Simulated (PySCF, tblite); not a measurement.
Isomers of C5H5FO2. Computed with GFN2-xTB (tblite): harmonic, unscaled wavenumbers at the GFN2-xTB geometry, gas phase. The method is semi-empirical: single wavenumbers can be off by several per cent or more. One conformer each.

Electronic energies: PBE0/pcSseg-1 single points on the GFN2-xTB geometries (PySCF, gas phase).

| SMILES | electronic energy, lowest = 0 (kJ/mol) |
| --- | --- |
| O=C(O)/C=C1\C[C@@H]1F | 119.0 |
| O=COC1=CC[C@H]1F | 128.2 |
| O=CC1=C(F)OCC1 | 61.3 |
| O=C1OCC=C1CF | 0.0 |

Task: How do GFN2-xTB zero-point energies change the relative energies?

Result: 
| SMILES | ZPE (kJ/mol) | of it from modes above 1550 cm⁻¹ | electronic (kJ/mol) | with ZPE, lowest = 0 (kJ/mol) | lowest mode (cm⁻¹) | rings |
| --- | --- | --- | --- | --- | --- | --- |
| O=C1OCC=C1CF | 240.2 | 109.9 | 0.0 | 0.0 | 55 | 1 |
| O=CC1=C(F)OCC1 | 241.1 | 108.2 | 61.3 | 62.2 | 99 | 1 |
| O=C(O)/C=C1\C[C@@H]1F | 235.8 | 115.7 | 119.0 | 114.7 | 49 | 1 |
| O=COC1=CC[C@H]1F | 238.1 | 110.4 | 128.2 | 126.1 | 47 | 1 |

The zero-point energies span 5.3 kJ/mol, from `O=C(O)/C=C1\C[C@@H]1F` to `O=CC1=C(F)OCC1`. The order is unchanged.

Task: And how do the electronic energies of GFN2-xTB itself compare?

Result: `O=C1OCC=C1CF` 0.0; `O=CC1=C(F)OCC1` 61.5; `O=C(O)/C=C1\C[C@@H]1F` 126.4; `O=COC1=CC[C@H]1F` 115.8 kJ/mol, lowest = 0. Against the energies above, taken from the same isomer `O=C1OCC=C1CF`, the largest difference is 12.4 kJ/mol.

Task: What do entropy and thermal enthalpy add at 298.15 K and 1 bar (rigid rotor, harmonic oscillator, one conformer each)?

Result: 
```csv
SMILES,point group,symmetry number,S (J/(mol K)),H − H(0) (kJ/mol),ZPE + H − H(0) − TS (kJ/mol)
O=C1OCC=C1CF,Cs,1,355.1,21.21,155.5
O=CC1=C(F)OCC1,Cs,1,355.0,21.55,156.8
O=C(O)/C=C1\C[C@@H]1F,C1,1,370.1,23.00,148.4
O=COC1=CC[C@H]1F,C1,1,360.4,21.88,152.5
```

Wall time of the runs with 13 atoms in the input, where recorded: PBE0/pcSseg-1 NMR shielding in PySCF (4 runs), 18 to 33 s each. They ran on one thread of Arm Neoverse N1 or Arm Neoverse V1 (where recorded). The times give a sense of scale. Some hosts were shared with other jobs, which can slow a run.
